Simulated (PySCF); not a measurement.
PySCF input file for Al(F)(Me)2(OH2) (C₂H₈AlFO), SMILES O.[F][Al]([CH3])[CH3] (of its parts, which are bonded in the computed structure), neutral, multiplicity 1, TDA-B3LYP/def2-SVPD. Coordinates come from a B3LYP-D3(BJ)/def2-SVP optimisation. The structure was generated by enumeration; whether it is a known compound was not checked.

```python
import numpy as np
from pyscf import gto, scf, dft, tdscf

mol = gto.M(
    atom='''
    Al    0.18509861    0.18250650    0.04937814
    F     1.08465361   -0.67973929   -1.12444597
    C     0.87146867    0.08069177    1.87715937
    H     1.21129983   -0.93769009    2.13266930
    H     0.11614049    0.37696153    2.62601088
    H     1.73723125    0.75207754    2.01674086
    C    -0.83564445    1.71080969   -0.64741233
    H    -1.67992795    1.99451828    0.00697807
    H    -1.24221586    1.53131866   -1.65902482
    H    -0.19579264    2.60771995   -0.72640886
    O    -1.19779991   -1.30684556   -0.12168336
    H    -2.02496149   -1.02643031   -0.54331119
    H    -0.72248412   -1.84765082   -0.78057146
    ''',
    basis='def2-SVPD',
    charge=0,
    spin=0,
    max_memory=1600,
    verbose=4,
)
mf = dft.RKS(mol, xc='b3lyp').density_fit(auxbasis='def2-universal-jkfit')
mf.grids.level = 3
mf.conv_tol = 1e-9
mf.max_cycle = 100
mf.kernel()
mf.grids = dft.Grids(mol).set(level=1).build(with_non0tab=True)  # coarser grid for the response kernel
td = tdscf.TDA(mf)
td.singlet = True
td.nstates = 10
td.conv_tol = 1e-4
td.positive_eig_threshold = 1e-6
td.kernel(x0=td.get_init_guess(mf, 15))
td.analyze()
tt = tdscf.TDA(mf)
tt.singlet = False
tt.nstates = 4
tt.conv_tol = 1e-4
tt.positive_eig_threshold = 1e-6
tt.kernel(x0=tt.get_init_guess(mf, 9))
tt.analyze(verbose=3)
```

Program output:

```
PySCF version 2.14.0

[INPUT] verbose = 4
[INPUT] num. atoms = 13
[INPUT] num. electrons = 50
[INPUT] charge = 0
[INPUT] spin (= nelec alpha-beta = 2S) = 0
[INPUT] symmetry False subgroup None
[INPUT] Mole.unit = angstrom
[INPUT] Symbol           X                Y                Z      unit          X                Y                Z       unit  Magmom
[INPUT]  1 Al     0.185098610000   0.182506500000   0.049378140000 AA    0.349785678938   0.344887300953   0.093311161140 Bohr   0.0
[INPUT]  2 F      1.084653610000  -0.679739290000  -1.124445970000 AA    2.049698262921  -1.284521094206  -2.124894925171 Bohr   0.0
[INPUT]  3 C      0.871468670000   0.080691770000   1.877159370000 AA    1.646837112439   0.152485345806   3.547317101461 Bohr   0.0
[INPUT]  4 H      1.211299830000  -0.937690090000   2.132669300000 AA    2.289024933432  -1.771977459819   4.030160891268 Bohr   0.0
[INPUT]  5 H      0.116140490000   0.376961530000   2.626010880000 AA    0.219473718073   0.712354051197   4.962441363328 Bohr   0.0
[INPUT]  6 H      1.737231250000   0.752077540000   2.016740860000 AA    3.282891277536   1.421220575037   3.811087889620 Bohr   0.0
[INPUT]  7 C     -0.835644450000   1.710809690000  -0.647412330000 AA   -1.579139148013   3.232961765352  -1.223431993367 Bohr   0.0
[INPUT]  8 H     -1.679927950000   1.994518280000   0.006978070000 AA   -3.174603734502   3.769093299639   0.013186641178 Bohr   0.0
[INPUT]  9 H     -1.242215860000   1.531318660000  -1.659024820000 AA   -2.347447762991   2.893772876836  -3.135102543656 Bohr   0.0
[INPUT] 10 H     -0.195792640000   2.607719950000  -0.726408860000 AA   -0.369994466806   4.927876515064  -1.372713799858 Bohr   0.0
[INPUT] 11 O     -1.197799910000  -1.306845560000  -0.121683360000 AA   -2.263513781929  -2.469580195504  -0.229948224317 Bohr   0.0
[INPUT] 12 H     -2.024961490000  -1.026430310000  -0.543311190000 AA   -3.826622628891  -1.939672171852  -1.026709349512 Bohr   0.0
[INPUT] 13 H     -0.722484120000  -1.847650820000  -0.780571460000 AA   -1.365297116147  -3.491554023628  -1.475066280052 Bohr   0.0

nuclear repulsion = 239.815277472944
number of shells = 76
number of NR pGTOs = 248
number of NR cGTOs = 174
basis = def2-SVPD
ecp = {}


[settings echo left out]
init E= -498.286573615965
  HOMO = -0.338631020532373  LUMO = -0.0552758290445778  gap/eV = 7.71049
cycle= 1 E= -498.25032111047  delta_E= 0.0363  |g|= 0.916  |ddm|= 4.03
  HOMO = -0.165293685171111  LUMO = -0.0225041761553255  gap/eV = 3.88550
cycle= 2 E= -498.050018804185  delta_E=  0.2  |g|=  1.4  |ddm|= 2.09
  HOMO = -0.253662220900025  LUMO = -0.0414014271273397  gap/eV = 5.77591
cycle= 3 E= -498.420033352826  delta_E= -0.37  |g|= 0.145  |ddm|= 1.19
  HOMO = -0.266961888910448  LUMO = -0.0390048839833885  gap/eV = 6.20303
cycle= 4 E= -498.423947387984  delta_E= -0.00391  |g|= 0.0409  |ddm|= 0.16
  HOMO = -0.262789365443742  LUMO = -0.0362792771129437  gap/eV = 6.16365
cycle= 5 E= -498.424287557851  delta_E= -0.00034  |g|= 0.00991  |ddm|= 0.0419
  HOMO = -0.262568363968793  LUMO = -0.0367758624271288  gap/eV = 6.14413
cycle= 6 E= -498.424304557859  delta_E= -1.7e-05  |g|= 0.00322  |ddm|= 0.0101
  HOMO = -0.262876235051399  LUMO = -0.0368587673316769  gap/eV = 6.15025
cycle= 7 E= -498.424306624683  delta_E= -2.07e-06  |g|= 0.000398  |ddm|= 0.00394
  HOMO = -0.262846671925283  LUMO = -0.0368598186072289  gap/eV = 6.14942
cycle= 8 E= -498.42430665854  delta_E= -3.39e-08  |g|= 9.59e-05  |ddm|= 0.000722
  HOMO = -0.262860726494267  LUMO = -0.0368646659521925  gap/eV = 6.14967
cycle= 9 E= -498.424306661275  delta_E= -2.73e-09  |g|= 1.24e-05  |ddm|= 0.0002
  HOMO = -0.262859552062459  LUMO = -0.0368640243235188  gap/eV = 6.14965
cycle= 10 E= -498.424306661306  delta_E= -3.08e-11  |g|= 5.6e-06  |ddm|= 2.26e-05
  HOMO = -0.262859408045438  LUMO = -0.0368638278251727  gap/eV = 6.14965
Extra cycle  E= -498.424306661298  delta_E= 7.84e-12  |g|= 7.67e-06  |ddm|= 1.45e-05
converged SCF energy = -498.424306661298
tot grids = 46968
Overwritten attributes  positive_eig_threshold  of <class 'pyscf.tdscf.rks.TDA'>


******** <class 'pyscf.tdscf.rks.TDA'> for <class 'pyscf.df.df_jk.DFRKS'> ********
nstates = 10 singlet
deg_eia_thresh = 1.000e-03
wfnsym = None
conv_tol = 0.0001
eigh lindep = 1e-12
eigh level_shift = 0
eigh max_cycle = 100


Excitation energies (eV)
[5.3836391  6.64188295 6.80288505 7.24024239 7.41658733 7.87304378
 8.12272821 8.14077315 8.25826522 8.26598473]

** Singlet excitation energies and oscillator strengths **
Excited State   1:      5.38364 eV    230.30 nm  f=0.0262
      25 -> 26        0.70447
Excited State   2:      6.64188 eV    186.67 nm  f=0.0893
      25 -> 27       -0.70001
Excited State   3:      6.80289 eV    182.25 nm  f=0.0623
      24 -> 26       -0.69135
      25 -> 28       -0.11300
Excited State   4:      7.24024 eV    171.24 nm  f=0.0069
      25 -> 28        0.66975
      25 -> 29        0.16823
Excited State   5:      7.41659 eV    167.17 nm  f=0.0054
      25 -> 28       -0.17710
      25 -> 29        0.65010
      25 -> 30       -0.17043
Excited State   6:      7.87304 eV    157.48 nm  f=0.0144
      24 -> 27        0.16400
      25 -> 29        0.17751
      25 -> 30        0.65628
Excited State   7:      8.12273 eV    152.64 nm  f=0.0183
      22 -> 26       -0.10444
      23 -> 26       -0.11141
      24 -> 27        0.63429
      25 -> 30       -0.13792
      25 -> 31       -0.16853
Excited State   8:      8.14077 eV    152.30 nm  f=0.0050
      23 -> 26       -0.65809
      24 -> 27       -0.10599
      25 -> 31        0.11906
Excited State   9:      8.25827 eV    150.13 nm  f=0.0277
      21 -> 26       -0.24872
      22 -> 26       -0.54590
      24 -> 27       -0.16073
      25 -> 31       -0.25552
      25 -> 32       -0.10686
Excited State  10:      8.26598 eV    149.99 nm  f=0.0229
      21 -> 26        0.10951
      22 -> 26        0.25315
      23 -> 26       -0.14943
      25 -> 31       -0.57248
      25 -> 32       -0.21205

** Transition electric dipole moments (AU) **
state          X           Y           Z        Dip. S.      Osc.
  1         0.2180     -0.2075      0.3284      0.1984      0.0262
  2         0.3661     -0.3226      0.5575      0.5489      0.0893
  3         0.1772      0.5367      0.2324      0.3735      0.0623
  4         0.1626     -0.0685      0.0898      0.0392      0.0069
  5        -0.0070     -0.0019      0.1720      0.0296      0.0054
  6        -0.1160      0.2351      0.0765      0.0746      0.0144
  7        -0.1791      0.0749      0.2327      0.0919      0.0183
  8         0.0807      0.0496     -0.1268      0.0251      0.0050
  9         0.3550      0.1013      0.0194      0.1367      0.0277
 10         0.0972     -0.1302      0.2944      0.1130      0.0229

** Transition velocity dipole moments (imaginary part, AU) **
state          X           Y           Z        Dip. S.      Osc.
  1         0.0437     -0.0467      0.0659      0.0084      0.0284
  2         0.0851     -0.0718      0.1299      0.0293      0.0799
  3         0.0208      0.1166      0.0497      0.0165      0.0440
  4         0.0332     -0.0199      0.0189      0.0019      0.0047
  5         0.0063      0.0017      0.0501      0.0026      0.0063
  6        -0.0178      0.0688      0.0211      0.0055      0.0127
  7        -0.0154      0.0492      0.0602      0.0063      0.0140
  8         0.0208      0.0117     -0.0358      0.0019      0.0041
  9         0.0897      0.0291     -0.0042      0.0089      0.0196
 10         0.0136     -0.0354      0.0669      0.0059      0.0130

** Transition magnetic dipole moments (imaginary part, AU) **
state          X           Y           Z
  1         0.1766     -0.0601     -0.1604
  2        -0.2518      0.3414      0.3987
  3         0.0245     -0.0167     -0.0291
  4        -0.2559     -0.3548     -0.0538
  5        -0.0947     -0.4570     -0.2668
  6        -0.0222      0.3862      0.1292
  7        -0.1712      0.1719     -0.2810
  8         0.3609      0.4572     -0.0803
  9        -0.6059      0.2255     -0.1735
 10         0.1073     -0.2861      0.1546


******** <class 'pyscf.tdscf.rks.TDA'> for <class 'pyscf.df.df_jk.DFRKS'> ********
nstates = 4 triplet
deg_eia_thresh = 1.000e-03
wfnsym = None
conv_tol = 0.0001
eigh lindep = 1e-12
eigh level_shift = 0
eigh max_cycle = 100


Excitation energies (eV)
[5.26472984 6.41148151 6.64637085 7.14345505]

** Triplet excitation energies and oscillator strengths **
Excited State   1:      5.26473 eV    235.50 nm  f=0.0000
Excited State   2:      6.41148 eV    193.38 nm  f=0.0000
Excited State   3:      6.64637 eV    186.54 nm  f=0.0000
Excited State   4:      7.14346 eV    173.56 nm  f=0.0000
```

The run converged.

Cost: roughly 90 core-seconds.
